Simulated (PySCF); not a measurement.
B₂F₃, charge +1, singlet, at the geometry optimised at the base level (a state made from the parent by changing its charge). Base run: PySCF with PBE/3-21G, frequencies.

The PySCF input:
```python
from pyscf import gto, scf, dft
from pyscf.hessian import thermo

mol = gto.M(
    atom='''
F     2.329761   -0.135271   -0.045452
B     1.055948   -0.062869   -0.020774
B    -0.660200    0.037351    0.012771
F    -1.200962    1.246526    0.154337
F    -1.348659   -1.097079   -0.104438
''',
    basis='3-21g',
    charge=1,
    spin=0,
    verbose=3,
)

mf = dft.RKS(mol)
mf.xc = 'pbe'
mf.kernel()
hess = mf.Hessian().kernel()
freq = thermo.harmonic_analysis(mf.mol, hess)
print('frequencies / cm-1', freq['freq_wavenumber'].round(1))
th = thermo.thermo(mf, freq['freq_au'], 298.15, 101325)
thermo.dump_thermo(mf.mol, th)
```

Base: lowest frequency (cm⁻¹, imaginary negative) 106; highest frequency (cm⁻¹) 1685; ZPE (kcal/mol) 9.71; G - E (kcal/mol) -8.36; S (cal/mol/K) 73.2; symmetry number 1.

A changed run: lowest frequency (cm⁻¹, imaginary negative) 145; highest frequency (cm⁻¹) 1652; ZPE (kcal/mol) 9.75; G - E (kcal/mol) -8.14; S (cal/mol/K) 72.3; symmetry number 1.

Task: Which change was made?
A) grids.level = 1
B) temperature (K) = 600
C) temperature (K) = 1500
D) grids.level = 5
E) basis, same geometry = STO-3G

Result: E, basis, same geometry = STO-3G

Harmonic values, unscaled, for an ideal gas; the base geometry was optimised at the base level, and rows that don't name a geometry use it. The ion is essentially C₂ᵥ, but PySCF missed the twofold axis in these unsymmetrised coordinates and used symmetry number 1, so S is too high and G - E too low, by the same amounts in both runs.
